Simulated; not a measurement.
Input (RPA@PBE/def2-TZVPP):

Input:
```yaml
crystal:
  periodic: [false, false, false]
  atoms:
    - {symbol: Be, position_ang: [-0.00000000, -0.00000000, -0.95051621]}
    - {symbol: F, position_ang: [0.00000000, 0.00000000, 0.42245165]}
basis:
  gaussian:
    orbitals: def2-TZVPP
hamiltonian:
  xc: pbe
magnetization: {spin_polarized: true, initial_magnetization: 1}
correlation: {method: rpa, electrons: outside_noble_gas}
```

Output:

```
Functional definition: PBE
integrals: 0.01 GiB planned
362 factors; integrals over basis functions are off by at most 8.7e-4 eV
mean field: 0.09 GiB planned
mean field evaluation 1: about -3113.7890 eV, gradient 3.0e1 eV
mean field evaluation 2: about -3113.7877 eV, gradient 3.0e1 eV
mean field evaluation 4: about -3116.3508 eV, gradient 2.3e0 eV
mean field evaluation 8: about -3116.3807 eV, gradient 1.7e-2 eV
mean field evaluation 16: about -3107.1273 eV, gradient 1.0e1 eV
mean field -3116.38071446 eV, -114.5248788978 hartree, gradient 9.6e-6 eV, S^2 0.751307; 0 other end points of the search recorded, 0 dependent functions left out
2 core orbitals not correlated
reference -3105.97329373 eV, -114.1424132403 hartree; 5, 4 occupied and 43, 44 virtual orbitals, 362 factors
Total energy: -3117.52505064 eV, -114.5669324766 hartree
```
